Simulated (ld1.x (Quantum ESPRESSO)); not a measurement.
**lutetium PAW: all-electron and pseudo phase curves**

ld1.x (Quantum ESPRESSO) 7.5 input, shortened:

```
&input
   title='Lu', zed=71., rel=1, dft='PBE', iswitch=3,
   config='[Xe] 4f13 5d2 6s2 6p0'
 /
 &inputp
   pseudotype=3, lpaw=.true., tm=.true., lloc=-1, rcloc=1.60,
   nlcc=.true., new_core_ps=.true.,
   which_augfun='GAUSS', rmatch_augfun=0.75
 /
8
6S  1  0   2.00   0.00  2.80  3.25  0.0
6S  1  0   0.00   0.50  2.80  3.25  0.0
5P  2  1   6.00   0.00  1.80  2.10  0.0
6P  3  1   0.00   0.00  1.80  2.10  0.0
5D  3  2   2.00   0.00  1.40  1.80  0.0
5D  3  2   0.00   3.57  1.40  1.80  0.0
4F  4  3  13.00   0.00  1.05  1.25  0.0
4F  4  3   0.00  -0.60  1.05  1.25  0.0
 &test
   configts(1)='4f13 5p6 5d2 6s2 6p0'
 /
```

The phase is arctan(r·u′/u) with u = r·R(r), unwrapped; energies in Ry, scanned from -5 to 5 Ry. A pole is an energy at which the radial function vanishes at the test radius. The pseudo phase is shifted by a multiple of π to meet the all-electron one at the reference energy, and phase errors are pseudo minus all-electron; the curves can meet again beyond the range given. Levels narrower than the energy grid can be missing from the lists of poles. Where the grid stepped over a known ghost or core level, its pole and its step of π were put in at the level’s energy.

```
channel  radius (bohr)  reference energy (Ry)  poles, all-electron  poles, pseudo  unbroken range about the reference energy with phases within 0.05 rad  phase error 1 Ry above the reference energy (rad)
      s           3.56                  -0.37          -4.79, 0.52     0.52, 3.76                                                            -4.8 to 2.1                                             -0.000
      p           3.56                  -0.10          -2.55, 1.46    -2.55, 1.46                                                              below 3.5                                             -0.000
      d           3.56                  -0.21           0.04, 3.23     0.04, 3.23                                                        the whole range                                             -0.000
      f           3.56                  -1.23                 2.25           2.25                                                        the whole range                                             -0.000
```

Note: ghost state, extra bound levels that the all-electron valence spectrum of the same l lacks: s at -939.5 eV (p not tested). A true bound ghost makes a file unfit for plane-wave use. Its overlap operator is not positive definite in a basis up to 400 Ry (lowest eigenvalue p -0.07), so the file is unfit for use: the generalised eigenproblem breaks down once the basis is large enough, and its test numbers describe a broken file.

Phases in the p channel:

| E (Ry) | all-electron | pseudo |
| --- | --- | --- |
| -5.00 | 1.439 | 1.439 |
| -4.74 | 1.435 | 1.435 |
| -4.48 | 1.430 | 1.430 |
| -4.22 | 1.425 | 1.425 |
| -3.96 | 1.420 | 1.420 |
| -3.70 | 1.413 | 1.413 |
| -3.44 | 1.406 | 1.406 |
| -3.18 | 1.397 | 1.397 |
| -2.92 | 1.383 | 1.383 |
| -2.66 | 1.339 | 1.339 |
| -2.40 | -1.744 | -1.744 |
| -2.14 | -1.772 | -1.772 |
| -1.88 | -1.792 | -1.792 |
| -1.62 | -1.815 | -1.815 |
| -1.36 | -1.845 | -1.845 |
| -1.10 | -1.885 | -1.885 |
| -0.84 | -1.945 | -1.945 |
| -0.58 | -2.047 | -2.047 |
| -0.32 | -2.253 | -2.253 |
| -0.06 | -2.788 | -2.788 |
| 0.20 | -3.776 | -3.776 |
| 0.46 | -4.297 | -4.297 |
| 0.72 | -4.501 | -4.501 |
| 0.98 | -4.605 | -4.605 |
| 1.24 | -4.670 | -4.671 |
| 1.50 | -4.718 | -4.719 |
| 1.76 | -4.758 | -4.759 |
| 2.02 | -4.796 | -4.797 |
| 2.28 | -4.836 | -4.837 |
| 2.54 | -4.883 | -4.885 |
| 2.80 | -4.947 | -4.951 |
| 3.06 | -5.049 | -5.058 |
| 3.32 | -5.255 | -5.279 |
| 3.58 | -5.818 | -5.901 |
| 3.84 | -6.878 | -6.956 |
| 4.10 | -7.378 | -7.408 |
| 4.36 | -7.564 | -7.579 |
| 4.62 | -7.657 | -7.666 |
| 4.88 | -7.713 | -7.720 |

Cost: the run behind this took 4.5 s of wall time on one thread (processor not recorded).
